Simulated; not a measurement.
Reactions of ClFGeH4Si (`[F][GeH2][SiH2]Cl`).

Isolated molecules relaxed with PBE0-D4/def2-TZVP; ΔE leaves out vibrations. CCSD(T)/CBS adds triple-zeta CCSD(T) − MP2 to the extrapolated MP2 energy (def2 sets, frozen cores). This one scheme is used for every species. Functionals use def2-TZVPP. For Ge, Se outer-core shells are correlated without core-valence functions, which leaves a few kJ/mol of doubt a bond. Scalar relativity is left out up to krypton. Each species was taken in one conformer, which may not be the lowest.

```json
{"reaction": "`[F][GeH2][SiH2]Cl` + `C[SiH2]N` → `C[SiH2]N[SiH2]Cl` + `[F][GeH3]`", "ωB97M-V (kJ/mol)": "-73", "PBE0-D4 (kJ/mol)": "-62", "ωB97X-V (kJ/mol)": "-70", "r2SCAN-D4 (kJ/mol)": "-67", "CCSD(T)/CBS(def2) (kJ/mol)": "-71"}
{"reaction": "`[F][GeH2][SiH2]Cl` + `CO[SiH](O)F` → `CO[SiH](F)O[SiH2]Cl` + `[F][GeH3]`", "ωB97M-V (kJ/mol)": "-113", "PBE0-D4 (kJ/mol)": "-99", "ωB97X-V (kJ/mol)": "-111", "r2SCAN-D4 (kJ/mol)": "-108", "CCSD(T)/CBS(def2) (kJ/mol)": "-113"}
{"reaction": "`[F][GeH2][SiH2]Cl` + `O[SiH3]` → `[F][GeH2][O][SiH3]` + `[SiH3]Cl`", "ωB97M-V (kJ/mol)": "-51", "PBE0-D4 (kJ/mol)": "-37", "ωB97X-V (kJ/mol)": "-52", "r2SCAN-D4 (kJ/mol)": "-46", "CCSD(T)/CBS(def2) (kJ/mol)": "-51"}
{"reaction": "`[F][GeH2][SiH2]Cl` + `BOC(N)S` → `NC(S)[SiH2]Cl` + `B[O][GeH2][F]`", "ωB97M-V (kJ/mol)": "-77", "PBE0-D4 (kJ/mol)": "-65", "ωB97X-V (kJ/mol)": "-73", "r2SCAN-D4 (kJ/mol)": "-71", "CCSD(T)/CBS(def2) (kJ/mol)": "-80"}
{"reaction": "`[F][GeH2][SiH2]Cl` → `[F][GeH3]` + `[SiH]Cl`", "ωB97M-V (kJ/mol)": "192", "PBE0-D4 (kJ/mol)": "215", "ωB97X-V (kJ/mol)": "212", "r2SCAN-D4 (kJ/mol)": "219", "CCSD(T)/CBS(def2) (kJ/mol)": "202"}
{"reaction": "`[F][GeH2][SiH2]Cl` → `[GeH2]` + `F[SiH2]Cl`", "ωB97M-V (kJ/mol)": "80", "PBE0-D4 (kJ/mol)": "106", "ωB97X-V (kJ/mol)": "99", "r2SCAN-D4 (kJ/mol)": "106", "CCSD(T)/CBS(def2) (kJ/mol)": "86"}
{"reaction": "`[F][GeH2][SiH2]Cl` + `C[SeH]` → `C[Se][GeH2][F]` + `[SiH3]Cl`", "ωB97M-V (kJ/mol)": "-60", "PBE0-D4 (kJ/mol)": "-55", "ωB97X-V (kJ/mol)": "-58", "r2SCAN-D4 (kJ/mol)": "-59", "CCSD(T)/CBS(def2) (kJ/mol)": "-61"}
{"reaction": "`[F][GeH2][SiH2]Cl` + CH₄ → `[CH3][GeH2][SiH2]Cl` + H–F", "ωB97M-V (kJ/mol)": "68", "PBE0-D4 (kJ/mol)": "60", "ωB97X-V (kJ/mol)": "72", "r2SCAN-D4 (kJ/mol)": "71", "CCSD(T)/CBS(def2) (kJ/mol)": "56"}
{"reaction": "`[F][GeH2][SiH2]Cl` + `CN[SiH2]O` → `CN([SiH2]O)[SiH2]Cl` + `[F][GeH3]`", "ωB97M-V (kJ/mol)": "-64", "PBE0-D4 (kJ/mol)": "-51", "ωB97X-V (kJ/mol)": "-60", "r2SCAN-D4 (kJ/mol)": "-57", "CCSD(T)/CBS(def2) (kJ/mol)": "-62"}
{"reaction": "`[F][GeH2][SiH2]Cl` + `BO` → `BO[SiH2][GeH2][F]` + HCl", "ωB97M-V (kJ/mol)": "16", "PBE0-D4 (kJ/mol)": "22", "ωB97X-V (kJ/mol)": "15", "r2SCAN-D4 (kJ/mol)": "18", "CCSD(T)/CBS(def2) (kJ/mol)": "13"}
```

Largest T1 diagnostic: 0.014, for `BO`.

Wall-clock times of runs on species here (2 to 14 atoms): PBE0-D4/def2-TZVPP single point (25 runs), 0.15 to 5 s each on 2 to 4 threads, plus one NVIDIA H100 GPU for 2 of the runs; r2SCAN-D4/def2-TZVPP single point (25 runs), 0.5 to 7 s each on 2 to 4 threads, plus one NVIDIA H100 GPU for 2 of the runs; wB97X-V/def2-TZVPP single point (25 runs), 0.4 to 12 s each on 2 to 4 threads, plus one NVIDIA H100 GPU for 2 of the runs; wB97M-V/def2-TZVPP single point (25 runs), 0.55 to 18 s each on 2 to 4 threads, plus one NVIDIA H100 GPU for 2 of the runs; PBE0-D4/def2-TZVP relaxation (25 runs), 0.65 s to 2.6 min each on 2 to 4 threads, plus one NVIDIA H100 GPU for 2 of the runs; PBE0-D4/def2-TZVP vibrational analysis (20 runs), 1.2 s to 4.1 min each on 2 to 4 threads. They ran on various AMD EPYC, Arm Neoverse and Intel Xeon processors (where recorded). Some hosts and some GPUs were shared with other jobs. The program was a development build.
